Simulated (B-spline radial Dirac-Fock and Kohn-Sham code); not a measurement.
**Relativistic shifts of the levels of U⁵⁵⁺**

System: U⁵⁵⁺, [Kr] 4d1.

Both columns are ΔSCF binding energies of the configuration average from a B-spline atomic structure program: non-relativistic Hartree-Fock with a point nucleus, and Dirac-Fock with a finite nucleus and the Coulomb interaction alone, averaged over the two j levels with weights 2j+1.

```tsv
shell	Hartree-Fock (eV)	Dirac-Fock (eV)	shift (eV)	shift (%)
1s	104091.6	119414.8	+15323.23	+14.72
2s	20676.2	24936.9	+4260.75	+20.61
2p	20082.5	21572.2	+1489.76	+7.42
3s	7365.4	8521.9	+1156.42	+15.70
3p	7086.0	7550.2	+464.20	+6.55
3d	6577.2	6579.0	+1.77	+0.03
4s	3599.0	4007.7	+408.75	+11.36
4p	3460.1	3634.4	+174.25	+5.04
4d	3248.2	3267.5	+19.34	+0.60
```

Relativity binds 1s, 2s, 2p, 3s, 3p, 3d, 4s, 4p, 4d more strongly, among those listed most of all 2s in relative terms.

Values without a named source are computed, but for edge energies of neutral atoms, which are taken from tables.
